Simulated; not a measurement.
`C[As](C)[SiH3]` + `OC(F)(F)F` → `FC(F)(F)O[SiH3]` + `C[AsH]C`  (cleavage of the Si–As bond)

Program: an electronic-structure code. Geometries: PBE0-D4/def2-TZVP. ΔE: electronic, gas phase. CCSD(T)/CBS adds triple-zeta CCSD(T) − MP2 to the extrapolated MP2 energy (def2 sets, frozen cores). Functionals use def2-TZVPP. B3LYP here is the variant with VWN-RPA as its local correlation; programs differ in this. HSE06 is defined as in plane-wave codes. For As outer-core shells are correlated without core-valence functions, which leaves a few kJ/mol of doubt a bond. Scalar relativity is left out up to krypton. One conformer a species, not always the lowest.

| level | ΔE (eV) |
| --- | --- |
| B3LYP-D4 | -0.59 |
| HSE06-D4 | -0.43 |
| BLYP | -0.63 |
| r2SCAN0 | -0.57 |
| MP2/def2-SVP | -0.55 |
| CCSD(T)/def2-SVP | -0.55 |
| MP2/def2-TZVPP | -0.59 |
| HF/CBS(def2) | -0.88 |

Problem. What does CCSD(T)/CBS give? (Best estimate.)

Solution. The program gave: -0.58 eV. The listed levels differ from it by -0.01, 0.15, -0.05, 0.01, 0.03, 0.03, -0.01, -0.30 eV.

Largest T1 diagnostic among the species: 0.012.

From PBE to PBE0 (25 % exact exchange), in def2-TZVPP and without D4, ΔE moves by −0.05 eV. The D4 term adds +0.06 eV with B3LYP and +0.04 eV with PBE0; it sums over pairs of atoms, weighted by their polarisabilities, and B3LYP, whose exchange is more repulsive, gets the larger term.

CCSD(T)/CBS has its own doubt, a few kJ/mol and more with outer-core shells, so smaller differences from it don't rank the levels.

Wall-clock times of runs on species here (6 to 13 atoms): PBE0-D4/def2-TZVPP single point (4 runs), 1.6 to 4.2 s each; B3LYP-D4/def2-TZVPP single point (4 runs), 2.4 to 7 s each; PBE0-D4/def2-TZVP relaxation (4 runs), 16 to 48 s each; CCSD(T)/def2-TZVPP single point (4 runs), 26 s to 3.5 min each. They ran on 2 to 4 threads of Arm Neoverse V1 (where recorded). Some hosts were shared, so the times are rough. The program was a development build.
